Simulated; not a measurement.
`CC(C)(C)[CH2][Zr]([F])([F])[F]` and `CC(C)(C)C[Si](F)(F)F` differ in one atom or group.

PBE0-D4/def2-TZVP geometries, multiplicity 1. Each molecule was computed in one conformer, which needn't be the lowest.

Elements past krypton have def2 core potentials.

```csv
property,`CC(C)(C)[CH2][Zr]([F])([F])[F]`
HOMO–LUMO gap (B3LYP/def2-TZVPP) / eV,6.02
HOMO energy (ωB97M-V/def2-TZVPP) / eV,-9.84
HOMO energy (PBE0/def2-TZVPP) / eV,-7.63
HOMO energy (B3LYP/def2-TZVPP) / eV,-7.42
HOMO energy (PBE/def2-TZVPP) / eV,-6.34
size of the dipole moment (PBE/def2-TZVPP) / D,1.68
```

**Question.** Give the same properties after the change, and the shifts. (Best estimate.)

**Answer.** The program gave:
| property | `CC(C)(C)C[Si](F)(F)F` | shift |
| --- | --- | --- |
| HOMO–LUMO gap (B3LYP/def2-TZVPP) / eV | 9.18 | 3.16 |
| HOMO energy (ωB97M-V/def2-TZVPP) / eV | -11.39 | -1.55 |
| HOMO energy (PBE0/def2-TZVPP) / eV | -9.12 | -1.49 |
| HOMO energy (B3LYP/def2-TZVPP) / eV | -8.93 | -1.51 |
| HOMO energy (PBE/def2-TZVPP) / eV | -7.75 | -1.41 |
| size of the dipole moment (PBE/def2-TZVPP) / D | 2.57 | 0.89 |

With PBE0 the HOMO falls by 1.49 eV and the LUMO rises by 1.69 eV, so the gap widens by about 3.18 eV. PBE moves the HOMO by -1.41 eV and ωB97M-V by -1.55 eV. Dipoles are sizes alone; their direction can turn.

Positive LUMOs are unbound, so they and the gaps depend on the basis.

B3LYP here is the variant with VWN-RPA as its local correlation; programs differ in this.

Wall times of runs on species here (20 atoms): PBE0-D4/def2-TZVPP single point (2 runs), 2.7 to 4.6 s each; B97M-V/def2-TZVPP single point (2 runs), 3.8 to 7 s each; wB97M-V/def2-TZVPP single point (2 runs), 6 to 9.5 s each; PBE0-D4/def2-TZVP relaxation (2 runs), 18 to 43 s each. They ran on one NVIDIA H100 GPU, with 4 threads of AMD EPYC 7R13. The hosts and some GPUs were shared with other jobs. The program was a development build.
